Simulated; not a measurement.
Program: an electronic-structure code. Geometries: PBE0-D4/def2-TZVP. ΔE: electronic, gas phase. CBS: MP2 limit from def2 TZ/QZ plus the TZ coupled-cluster correction, frozen cores. This one scheme is used for every species. DFT in def2-TZVPP. B3LYP here is the variant with VWN-RPA as its local correlation; programs differ in this. Elements past krypton have def2 core potentials. For I outer-core shells are correlated without core-valence functions, which leaves a few kJ/mol of doubt a bond. One conformer a species, not always the lowest.

`CB[SiH](O)I` + `CF` → `O[SiH](I)CF` + `BC`  (formal exchange of groups at the Si–B bond)

(1) Is it downhill or uphill in electronic energy at CCSD(T)/CBS, and by how much? (An estimate is asked.)

(2) What do these levels give: r2SCAN-D4, ωB97X-V, ωB97M-V, B2PLYP, PBE, B3LYP, SCS-MP2/def2-TZVPP, CCSD/def2-TZVPP, CCSD(T)/def2-TZVPP, HF/def2-QZVPP, SCS-MP2/def2-QZVPP, HF/CBS(def2)? (Estimate.)

Largest T1 diagnostic among the species: 0.011.

Results:

(1) The program gave: Uphill: ΔE = +0.08 eV.

(2) The program gave: r2SCAN-D4 0.12, ωB97X-V 0.04, ωB97M-V 0.02, B2PLYP 0.05, PBE 0.18, B3LYP 0.06, SCS-MP2/def2-TZVPP 0.04, CCSD/def2-TZVPP 0.07, CCSD(T)/def2-TZVPP 0.09, HF/def2-QZVPP -0.06, SCS-MP2/def2-QZVPP 0.03, HF/CBS(def2) -0.06 eV.

In def2-TZVPP, CCSD(T) changes the Hartree–Fock value by +0.14 eV (the triples alone add +0.03 eV) and MP2 changes it by +0.12 eV. From PBE to PBE0 (25 % exact exchange), in def2-TZVPP and without D4, ΔE moves by −0.04 eV.

Wall-clock times of runs on species here (5 to 11 atoms): PBE0-D4/def2-TZVPP single point (4 runs), 0.55 to 3.2 s each on 2 to 4 threads; wB97X-V/def2-TZVPP single point (4 runs), 1.8 to 8.5 s each on 2 to 4 threads; MP2/def2-QZVPP single point (2 runs), 16 to 22 s each on 4 threads; CCSD(T)/def2-TZVPP single point (4 runs), 1.5 s to 4.7 min each on 2 to 4 threads. The processor was Arm Neoverse V2 (where recorded). Some hosts were shared, and the program was a development build.
